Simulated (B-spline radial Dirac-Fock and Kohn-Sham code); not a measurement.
**Energy-loss ionisation edge N5 (4d5/2) of Es**

System: neutral einsteinium, configuration [Rn] 5f11 7s2. These are calculated numbers from a radial atomic solver; the model is the first Born approximation with generalised oscillator strengths from a Dirac-Hartree-Slater potential (longitudinal and transverse terms; continuum final states only, so no white lines or fine structure). The edge is taken at 959.2 eV (orbital energy of the model).

Partial cross sections σ(β, Δ) in barn, integrated over a window Δ above the edge and up to the collection semi-angle β, for parallel illumination:

```
E₀ (kV)  β (mrad)  Δ = 25 eV  Δ = 50 eV  Δ = 100 eV  Δ = 200 eV  Δ = 300 eV
     60        10       52.9        132         284         546         748
     60        50        205        495        1100        2400        3510
     80         5       22.7       56.4         121         228         308
    100        50        171        409         913        2020        3000
    120         5       29.9       74.7         161         305         416
    120        10       65.5        164         357         700         975
    120        20        108        269         593        1210        1730
    120        50        160        381         852        1890        2820
    200        10       69.6        174         383         762        1070
    200        20        101        249         552        1150        1660
    300        10       71.9        180         397         801        1140
    300        20          ?          ?           ?           ?           ?
    300        50        120        283         632        1420        2140
    300       100        124        291         650        1470        2230
```

Task: Give the row for 300 kV and 20 mrad.

Result: 96.1 b for 25 eV, 236 b for 50 eV, 526 b for 100 eV, 1110 b for 200 eV, 1620 b for 300 eV.
